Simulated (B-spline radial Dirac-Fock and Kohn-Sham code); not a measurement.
# Ionisation of each subshell: Rf²⁹⁺

System: the Rf²⁹⁺ ion, configuration [Xe] 4f14 5d7 (predicted ground configuration); nuclear rms radius 5.9532 fm (A = 267).

The run's input, task.json:

```json
{"items": [{
  "Z": 104,
  "q": 29,
  "cfg": [[1, 0, 2], [2, 0, 2], [2, 1, 6], [3, 0, 2], [3, 1, 6], [3, 2, 10], [4, 0, 2], [4, 1, 6], [4, 2, 10], [4, 3, 14], [5, 0, 2], [5, 1, 6], [5, 2, 7]],
  "A": 267,
  "rrms": 5.9532,
  "do": ["binding"]
}]}
```

Run with: `python xray_run.py task.json out`

Level of theory: Dirac-Fock (average of configuration) total-energy differences with a finite nucleus, the Breit interaction including its frequency dependence, and self-energy and vacuum-polarisation corrections; a radial B-spline solver. The model has no electron correlation. Energies are counted from the vacuum level. Subshells whose hole state is unreliable or did not converge are left out.

All terms are in eV, carry their sign (relaxation lowers the binding energy) and add up to the binding energy; ⟨r⟩ is the mean radius of the orbital in the initial state.

| subshell | −ε (Koopmans) | relaxation | Gaunt | retardation | QED | binding energy | ⟨r⟩ (bohr) |
| --- | --- | --- | --- | --- | --- | --- | --- |
| K (1s) | 158896.5 | -103.95 | -825.65 | 80.55 | -399.79 | 157647.7 | 0.011 |
| L1 (2s) | 32053.7 | -56.26 | -108.58 | 8.98 | -72.05 | 31825.8 | 0.046 |
| L2 (2p1/2) | 31060.6 | -63.25 | -180.24 | 14.93 | -10.74 | 30821.3 | 0.037 |
| L3 (2p3/2) | 23863.3 | -54.02 | -105.40 | 27.01 | -10.42 | 23720.5 | 0.049 |
| M1 (3s) | 9101.7 | -27.19 | -23.19 | 2.08 | -16.76 | 9036.6 | 0.121 |
| M2 (3p1/2) | 8643.5 | -29.13 | -37.50 | 2.45 | -3.01 | 8576.3 | 0.113 |
| M3 (3p3/2) | 6916.6 | -24.34 | -21.47 | 5.77 | -2.98 | 6873.6 | 0.134 |
| M5 (3d5/2) | 5896.3 | -26.94 | -11.85 | 1.87 | 0.29 | 5859.7 | 0.121 |
| N1 (4s) | 3109.7 | -8.65 | -6.12 | 0.58 | -4.69 | 3090.8 | 0.260 |
| N2 (4p1/2) | 2893.2 | -8.97 | -9.78 | 0.63 | -0.74 | 2874.4 | 0.257 |
| N3 (4p3/2) | 2406.2 | -6.88 | -5.18 | 1.54 | -0.77 | 2394.9 | 0.295 |
| N5 (4d5/2) | 1983.5 | -6.91 | -2.20 | 0.38 | 0.12 | 1974.9 | 0.298 |
| N6 (4f5/2) | 1541.0 | -8.06 | -0.65 | -0.05 | 0.33 | 1532.6 | 0.278 |
| N7 (4f7/2) | 1516.9 | -7.75 | -0.08 | -0.04 | 0.24 | 1509.3 | 0.283 |
| O1 (5s) | 1317.4 | -1.45 | -1.88 | 0.18 | -1.41 | 1312.8 | 0.510 |
| O2 (5p1/2) | 1218.6 | -1.45 | -2.84 | 0.18 | -0.20 | 1214.3 | 0.519 |
| O3 (5p3/2) | 1072.6 | -1.04 | -1.51 | 0.48 | -0.22 | 1070.3 | 0.581 |
| O4,5 (5d) | 909.9 | -0.91 | -0.70 | 0.11 | 0.06 | 908.5 | 0.621 |

For the deepest level, K (1s), the Breit terms make up -0.473 % of the binding energy, QED -0.254 % and orbital relaxation -0.066 %.

Spin-orbit splittings: 2p 7100.9 eV, 3p 1702.7 eV, 4p 479.4 eV, 4f 23.31 eV, 5p 144.0 eV.

Going to the tabulated ground configuration of the next ion removes an electron from O4,5 (5d), computed at 908.5 eV. NIST lists 899 ± 4 eV as the ionisation energy of this species (theoretical), -9.52 eV from the computed value. Where a p, d or f shell is open in either ion the computed value averages over both j values and all terms, while the table refers to the lowest levels; that difference holds spin-orbit splitting (largest in heavy or highly charged ions), term energies where several electrons share open shells, and correlation, and it can reach 10 % or more.
